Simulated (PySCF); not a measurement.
## Electron correlation in Cl⁺ (chlorine, charge +1)

[Ne] 3s1 3p5, high-spin 3P determinant (an excited configuration). Calculation: PySCF 2.14, in aug-cc-pCVTZ-DK with one added diffuse shell each of s, p, d, f type (9s8p6d4f, 91 functions); scalar relativity by spin-free X2C-1e. Frozen: 1s2; 14 electrons correlated.

```tsv
level	correlation energy (mhartree)
CCSD	-534.97
(T)	-25.83
CCSD(T)	-560.80
```

Diagnostics: T1 = 0.012, D1 = 0.0401, largest double amplitude 0.140.

Cost of the coupled-cluster step: of the order of 40 core-seconds, for 14 correlated electrons.
